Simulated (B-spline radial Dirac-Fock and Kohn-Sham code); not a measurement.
**Atomic tennessine: differential elastic cross section for electrons at 1.62 keV**

Method: relativistic (Dirac) partial waves in the static field of the Dirac-Fock atom with Furness-McCarthy exchange, without polarisation or absorption potentials. Computed with a radial B-spline solver.

```tsv
θ (°)	dσ/dΩ (a₀²/sr)	Sherman function
5	94.6	0.001
10	16.8	0.006
15	5.11	0.009
20	2.36	-0.009
25	1.27	-0.047
30	0.754	-0.074
35	0.512	-0.042
40	0.406	0.054
45	0.349	0.151
50	0.289	0.209
55	0.212	0.214
60	0.129	0.129
65	0.0689	-0.184
70	0.0541	-0.580
75	0.0861	-0.392
80	0.143	-0.146
85	0.190	0.003
90	0.199	0.107
95	0.159	0.209
100	0.0903	0.356
105	0.0274	0.673
110	0.00542	-0.532
115	0.0396	-0.628
120	0.116	-0.354
125	0.196	-0.241
130	0.238	-0.184
135	0.214	-0.153
140	0.135	-0.144
145	0.0438	-0.184
150	0.00154	-0.788
155	0.0619	0.010
160	0.243	-0.004
165	0.515	-0.006
170	0.807	-0.005
175	1.03	-0.003
```

The total elastic cross section is 11.1 a₀², the first transport cross section 2.06 a₀² and the second, weighted with (3/2) sin²θ, 2.15 a₀². The mean deflection is ⟨1 − cos θ⟩ = 0.185, and 7.9 % of the collisions scatter beyond 90°.

On this grid of angles the cross section has minima near 70°, 110°, 150°, from interference among the few low partial waves with large phase shifts.

Phase shifts modulo π (rad) for κ = −1 to −5: 0.472, 0.976, -1.161, -0.118, 1.109.
